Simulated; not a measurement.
The numbers below are computed, except where a source is named.
Exchange energies: the exact (Fock) value of the Kohn-Sham orbitals and density-functional approximations, in hartree. Species: Sr [Kr] 5s2; I2+ [Kr] 4d10 5s2 5p3; Bk95+ [He]; Pm33+ [Ar] 3d10. Code: a radial shooting solver on a logarithmic mesh with Libxc functionals. Model: non-relativistic Kohn-Sham, PBE, spin-polarised, spherical densities, point nucleus. Every spin shell is full or empty, so the densities are truly spherical. Functionals are evaluated on that one density, not self-consistently.

functional,Sr,I2+,Bk95+,Pm33+
exact,-101.876,-173.382,-60.3903,-175.931
LDA,-96.347,-165.12,-51.803,-166.30
PBEsol,-99.344,-169.50,-56.571,-171.29
RPBE,-101.70,-172.95,-60.148,-175.17
PW86,-101.88,-172.98,-60.182,-175.10
WC,-100.91,-171.90,-57.956,-173.79
B86b,-101.93,-173.34,-59.706,-175.45
G96,-102.21,-173.97,-60.150,-176.20
EV93,-101.81,-172.79,-62.630,-175.46
TPSS,-101.73,-172.83,-60.395,-175.05
MS2,-101.41,-172.33,-60.396,-174.51

Timing: 4 timed runs behind this took 0.05 to 0.21 s of wall time each, on one thread (processor not recorded).
